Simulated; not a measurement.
**Nudged elastic band run: ClF2H6NSi**

Input file:

```yaml
crystal:
  periodic: [false, false, false]
  atoms:
    - { symbol: Si, position_ang: [-0.663066, -1.091527, -0.697159] }
    - { symbol: Cl, position_ang: [1.260634, -1.776734, 0.155557] }
    - { symbol: H, position_ang: [-0.801234, -1.993832, -1.879686] }
    - { symbol: H, position_ang: [-1.640961, -1.334926, 0.399134] }
    - { symbol: "N", position_ang: [-0.688422, 0.563047, -1.179237] }
    - { symbol: H, position_ang: [0.338197, 1.294028, 1.580548] }
    - { symbol: F, position_ang: [-0.613505, 1.45224, 1.495414] }
    - { symbol: H, position_ang: [1.759389, -0.053415, 1.046754] }
    - { symbol: F, position_ang: [1.838945, 0.832162, 1.441441] }
    - { symbol: H, position_ang: [-0.109424, 0.872985, -1.966394] }
    - { symbol: H, position_ang: [-0.680452, 1.236073, -0.396272] }
basis:
  gaussian: { orbitals: cc-pVDZ }
hamiltonian:
  xc: blyp
  dispersion: d4
neb:
  order_check: false
  images: 7
  f_tol: 0.03
  max_iterations: 60
  final_atoms:
    - { symbol: Si, position_ang: [-1.33390337, -0.49426558, -0.14461152] }
    - { symbol: Cl, position_ang: [2.64874169, -0.4714313, -0.64233726] }
    - { symbol: H, position_ang: [-0.87334479, -1.91202708, -0.1870401] }
    - { symbol: H, position_ang: [-2.81178429, -0.27684164, -0.17308549] }
    - { symbol: "N", position_ang: [-0.57996308, 0.40948708, -1.398533] }
    - { symbol: H, position_ang: [0.57030306, 0.4177668, 1.82015046] }
    - { symbol: F, position_ang: [-0.90527558, 0.0315641, 1.44153658] }
    - { symbol: H, position_ang: [2.21816876, 0.02767988, 0.52866397] }
    - { symbol: F, position_ang: [1.51492459, 0.61436245, 1.90607998] }
    - { symbol: H, position_ang: [0.42846654, 0.28325845, -1.55877998] }
    - { symbol: H, position_ang: [-0.87623254, 1.37054785, -1.59194365] }
  initial_path:
    images:
      - { positions_ang: [[-0.663066, -1.091527, -0.697159], [1.260634, -1.776734, 0.155557], [-0.801234, -1.993832, -1.879686], [-1.640961, -1.334926, 0.399134], [-0.688422, 0.563047, -1.179237], [0.338197, 1.294028, 1.580548], [-0.613505, 1.45224, 1.495414], [1.759389, -0.053415, 1.046754], [1.838945, 0.832162, 1.441441], [-0.109424, 0.872985, -1.966394], [-0.680452, 1.236073, -0.396272]] }
      - { positions_ang: [[-0.6745555, -0.97691733, -0.63680966], [1.34825538, -1.66747844, 0.14287108], [-0.76491064, -1.92350997, -1.77387721], [-1.61857816, -1.27872983, 0.45572586], [-0.70677345, 0.59902733, -1.25944196], [0.40470499, 1.17419007, 1.60838663], [-0.53955338, 1.27799009, 1.3549587], [1.8068298, -0.11624922, 1.15330108], [1.78952464, 0.76531224, 1.64065512], [-0.32532414, 0.80541168, -2.09361349], [-0.71951854, 1.34105438, -0.59205614]] }
      - { positions_ang: [[-0.68604499, -0.86230765, -0.57646032], [1.43587677, -1.55822287, 0.13018515], [-0.72858728, -1.85318794, -1.66806842], [-1.59619532, -1.22253367, 0.51231772], [-0.7251249, 0.63500766, -1.33964693], [0.47121297, 1.05435213, 1.63622525], [-0.46560177, 1.10374017, 1.2145034], [1.8542706, -0.17908344, 1.25984816], [1.74010427, 0.69846247, 1.83986924], [-0.54122428, 0.73783837, -2.22083298], [-0.75858509, 1.44603576, -0.78784028]] }
      - { positions_ang: [[-0.69753449, -0.74769798, -0.51611099], [1.52349815, -1.44896731, 0.11749923], [-0.69226391, -1.78286591, -1.56225963], [-1.57381248, -1.1663375, 0.56890958], [-0.74347634, 0.670988, -1.41985189], [0.53772096, 0.9345142, 1.66406388], [-0.39165015, 0.92949026, 1.0740481], [1.9017114, -0.24191766, 1.36639525], [1.69068391, 0.63161271, 2.03908336], [-0.75712442, 0.67026505, -2.34805247], [-0.79765163, 1.55101714, -0.98362442]] }
      - { positions_ang: [[-0.70902399, -0.6330883, -0.45576165], [1.61111953, -1.33971175, 0.10481331], [-0.65594055, -1.71254388, -1.45645085], [-1.55142964, -1.11014133, 0.62550145], [-0.76182779, 0.70696833, -1.50005686], [0.60422895, 0.81467627, 1.69190251], [-0.31769854, 0.75524035, 0.93359279], [1.9491522, -0.30475189, 1.47294233], [1.64126355, 0.56476295, 2.23829748], [-0.97302456, 0.60269173, -2.47527196], [-0.83671817, 1.65599852, -1.17940855]] }
      - { positions_ang: [[-0.86524383, -0.59838262, -0.37797412], [1.87052507, -1.12264163, -0.08197433], [-0.71029161, -1.76241468, -1.13909816], [-1.8665183, -0.90181641, 0.42585471], [-0.71636161, 0.63259802, -1.47467589], [0.59574748, 0.7154489, 1.7239645], [-0.4645928, 0.57432128, 1.06057874], [2.01640634, -0.22164394, 1.23687274], [1.60967881, 0.57716282, 2.15524311], [-0.62265179, 0.52283341, -2.24614897], [-0.84659676, 1.58463585, -1.28254233]] }
      - { positions_ang: [[-1.02146368, -0.56367694, -0.30018658], [2.12993061, -0.90557152, -0.26876197], [-0.76464267, -1.81228548, -0.82174547], [-2.18160696, -0.69349148, 0.22620798], [-0.67089543, 0.55822771, -1.44929493], [0.587266, 0.61622153, 1.75602649], [-0.61148706, 0.39340222, 1.18756469], [2.08366048, -0.138536, 1.00080315], [1.57809407, 0.5895627, 2.07218873], [-0.27227901, 0.44297509, -2.01702597], [-0.85647535, 1.51327318, -1.3856761]] }
      - { positions_ang: [[-1.17768352, -0.52897126, -0.22239905], [2.38933615, -0.68850141, -0.45554962], [-0.81899373, -1.86215628, -0.50439279], [-2.49669563, -0.48516656, 0.02656125], [-0.62542926, 0.48385739, -1.42391397], [0.57878453, 0.51699417, 1.78808847], [-0.75838132, 0.21248316, 1.31455063], [2.15091462, -0.05542806, 0.76473356], [1.54650933, 0.60196258, 1.98913436], [0.07809376, 0.36311677, -1.78790298], [-0.86635394, 1.44191052, -1.48880988]] }
      - { positions_ang: [[-1.33390337, -0.49426558, -0.14461152], [2.64874169, -0.4714313, -0.64233726], [-0.87334479, -1.91202708, -0.1870401], [-2.81178429, -0.27684164, -0.17308549], [-0.57996308, 0.40948708, -1.398533], [0.57030306, 0.4177668, 1.82015046], [-0.90527558, 0.0315641, 1.44153658], [2.21816876, 0.02767988, 0.52866397], [1.51492459, 0.61436245, 1.90607998], [0.42846654, 0.28325845, -1.55877998], [-0.87623254, 1.37054785, -1.59194365]] }
```

Launched with:

```bash
$ dft run input.yaml --threads 2 --pin off --max-ram 3072MiB --backend cpu --events-out ev --progress --plain --runs-dir out
```

Output, in part (warnings, iteration lines, the closing report on the highest movable image, with atoms numbered from 0):

```
NEB end point (image 0): max|allowed force component| = 2.357e-2 eV/Å (the criterion of neb.relax_end_points is 1.000e-2)
NEB end point (image 8): max|allowed force component| = 2.406e-2 eV/Å (the criterion of neb.relax_end_points is 1.000e-2)
NEB iter   1: max|band force component| = 3.484e1 eV/Å  barrier→ = 6.1945 eV  barrier← = 6.5597 eV  Δτ_max = 0.1983 Å  (258 SCF iters)
NEB iter   2: max|band force component| = 3.396e0 eV/Å  barrier→ = 1.0178 eV  barrier← = 1.3830 eV  Δτ_max = 0.1997 Å  (218 SCF iters)
NEB iter   3: max|band force component| = 1.218e0 eV/Å  barrier→ = 0.9303 eV  barrier← = 1.2955 eV  Δτ_max = 0.2000 Å  (221 SCF iters)
NEB iter   4: max|band force component| = 1.079e0 eV/Å  barrier→ = 0.9258 eV  barrier← = 1.2910 eV  Δτ_max = 0.2000 Å  (213 SCF iters)
NEB iter   5: max|band force component| = 7.270e-1 eV/Å  barrier→ = 0.8682 eV  barrier← = 1.2333 eV  Δτ_max = 0.1992 Å  (217 SCF iters)
NEB iter   6: max|band force component| = 9.929e-1 eV/Å  barrier→ = 0.7926 eV  barrier← = 1.1578 eV  Δτ_max = 0.1001 Å  (207 SCF iters)
NEB iter   7: max|band force component| = 2.057e0 eV/Å  barrier→ = 0.7627 eV  barrier← = 1.1279 eV  Δτ_max = 0.0507 Å  (204 SCF iters)
NEB iter   8: max|band force component| = 7.415e-1 eV/Å  barrier→ = 0.6997 eV  barrier← = 1.0649 eV  Δτ_max = 0.1008 Å  (207 SCF iters)
NEB iter   9: max|band force component| = 1.260e0 eV/Å  barrier→ = 0.6484 eV  barrier← = 1.0135 eV  Δτ_max = 0.0502 Å  (210 SCF iters)
NEB iter  10: max|band force component| = 4.105e-1 eV/Å  barrier→ = 0.6806 eV  barrier← = 1.0457 eV  CI = image 3  Δτ_max = 0.1007 Å  (205 SCF iters)
NEB iter  11: max|band force component| = 3.496e-1 eV/Å  barrier→ = 0.7798 eV  barrier← = 1.1450 eV  CI = image 3  Δτ_max = 0.1000 Å  (204 SCF iters)
NEB iter  12: max|band force component| = 3.569e-1 eV/Å  barrier→ = 0.8121 eV  barrier← = 1.1773 eV  CI = image 3  Δτ_max = 0.1000 Å  (205 SCF iters)
NEB iter  13: max|band force component| = 2.493e-1 eV/Å  barrier→ = 0.7951 eV  barrier← = 1.1602 eV  CI = image 3  Δτ_max = 0.1002 Å  (205 SCF iters)
NEB iter  14: max|band force component| = 2.383e-1 eV/Å  barrier→ = 0.7865 eV  barrier← = 1.1517 eV  CI = image 3  Δτ_max = 0.1000 Å  (200 SCF iters)
NEB iter  15: max|band force component| = 2.274e-1 eV/Å  barrier→ = 0.7761 eV  barrier← = 1.1413 eV  CI = image 3  Δτ_max = 0.0999 Å  (204 SCF iters)
NEB iter  16: max|band force component| = 1.621e-1 eV/Å  barrier→ = 0.7707 eV  barrier← = 1.1359 eV  CI = image 3  Δτ_max = 0.0998 Å  (202 SCF iters)
NEB iter  17: max|band force component| = 1.270e-1 eV/Å  barrier→ = 0.7681 eV  barrier← = 1.1333 eV  CI = image 3  Δτ_max = 0.0919 Å  (210 SCF iters)
NEB iter  18: max|band force component| = 7.683e-2 eV/Å  barrier→ = 0.7663 eV  barrier← = 1.1315 eV  CI = image 3  Δτ_max = 0.0748 Å  (202 SCF iters)
NEB iter  19: max|band force component| = 1.075e-1 eV/Å  barrier→ = 0.7656 eV  barrier← = 1.1308 eV  CI = image 3  Δτ_max = 0.0348 Å  (203 SCF iters)
NEB iter  20: max|band force component| = 1.065e-1 eV/Å  barrier→ = 0.7653 eV  barrier← = 1.1304 eV  CI = image 3  Δτ_max = 0.0376 Å  (198 SCF iters)
NEB iter  21: max|band force component| = 8.627e-2 eV/Å  barrier→ = 0.7651 eV  barrier← = 1.1303 eV  CI = image 3  Δτ_max = 0.0330 Å  (187 SCF iters)
NEB iter  22: max|band force component| = 5.549e-2 eV/Å  barrier→ = 0.7651 eV  barrier← = 1.1303 eV  CI = image 3  Δτ_max = 0.0311 Å  (189 SCF iters)
NEB iter  23: max|band force component| = 3.415e-2 eV/Å  barrier→ = 0.7650 eV  barrier← = 1.1302 eV  CI = image 3  Δτ_max = 0.0377 Å  (189 SCF iters)
NEB iter  24: max|band force component| = 8.480e-2 eV/Å  barrier→ = 0.7650 eV  barrier← = 1.1302 eV  CI = image 3  Δτ_max = 0.0191 Å  (188 SCF iters)
NEB iter  25: max|band force component| = 4.498e-2 eV/Å  barrier→ = 0.7650 eV  barrier← = 1.1302 eV  CI = image 3  Δτ_max = 0.0377 Å  (188 SCF iters)
NEB iter  26: max|band force component| = 2.040e-2 eV/Å  barrier→ = 0.7650 eV  barrier← = 1.1302 eV  CI = image 3  Δτ_max = 0.0000 Å  (382 SCF iters)
Total energy: -27422.33195438 eV, -1007.7521117994 hartree
Atom 0 at    -0.710979    -0.609877    -0.389691 Å, force     0.001873     0.001676     0.002949 eV/Å
Atom 1 at     1.520896    -1.560799     0.460260 Å, force    -0.000603     0.001638    -0.001176 eV/Å
Atom 2 at    -0.437732    -1.657721    -1.438914 Å, force     0.000091    -0.000551    -0.000134 eV/Å
Atom 3 at    -1.803658    -1.142158     0.480000 Å, force    -0.000987    -0.000435     0.000938 eV/Å
Atom 4 at    -0.908307     0.761712    -1.425263 Å, force    -0.000004    -0.001250    -0.002278 eV/Å
Atom 5 at     0.724748     0.798611     1.543791 Å, force     0.000365     0.000378     0.000933 eV/Å
Atom 6 at    -0.364565     0.625513     1.047204 Å, force     0.000489    -0.000836    -0.002506 eV/Å
Atom 7 at     1.861708    -0.349756     1.334640 Å, force    -0.000231    -0.001452     0.000133 eV/Å
Atom 8 at     1.778689     0.718293     1.895527 Å, force    -0.000938     0.000066     0.000190 eV/Å
Atom 9 at    -0.688904     0.692367    -2.420491 Å, force    -0.000201     0.000635    -0.000316 eV/Å
Atom 10 at    -0.971794     1.723916    -1.086963 Å, force     0.000146     0.000130     0.001267 eV/Å
Dipole moment:    -0.128827     0.351919    -0.284271 e Å
```

The run converged. A vibrational analysis at the climbing image gives one clearly imaginary mode, 508i cm⁻¹: a first-order saddle point. The orbitals stay closed-shell, which can raise the energy where a bond breaks towards radicals; this wasn't checked here.

Final band (atoms are numbered from 1 in the order of the input):

```tsv
image	path coordinate (Å)	energy (kJ/mol)	Si1–Cl2 (Å)	H6–F7 (Å)	H8–F9 (Å)
0	0.00	0.0	2.21	0.97	0.97
1	0.84	2.2	2.22	0.97	0.97
2	1.68	21.3	2.26	0.98	0.99
3	2.52	73.8	2.57	1.21	1.21
4	3.59	10.9	3.40	1.52	1.63
5	4.67	-18.0	3.96	1.58	1.71
6	5.74	-23.7	4.00	1.58	1.70
7	6.82	-31.4	3.79	1.58	1.67
8	7.89	-35.2	4.01	1.57	1.65
```

The run took 4.2 min on 2 threads of Intel(R) Xeon(R) Platinum 8488C (Sapphire Rapids), on a shared host, peak memory 0.18 GiB.
